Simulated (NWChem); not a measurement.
```json
[
 {"": "A", "SMILES": "S[Se]Br", "formula": "HSeSBr", "geometry optimised at": "PBE0/def2-SVP"},
 {"": "B", "SMILES": "[F][Be][Cl]", "formula": "BeClF", "geometry optimised at": "B3LYP/6-31G* (spherical d)"},
 {"": "C", "SMILES": "[F][AlH][O]C", "formula": "CH4AlFO", "geometry optimised at": "PBE0/def2-SVP"},
 {"": "D", "SMILES": "NC=C=CN", "formula": "C3H6N2", "geometry optimised at": "PBE-D3(BJ)/def2-SVP"}
]
```

Q: Rank by vertical ionisation energy (ΔSCF), lowest first, as NWChem gives it at CAM-B3LYP/def2-SVP. Flexible species stand in one conformer each, which need not be the lowest.

A: D (7.67 eV), A (9.23 eV), C (10.92 eV), B (12.72 eV)
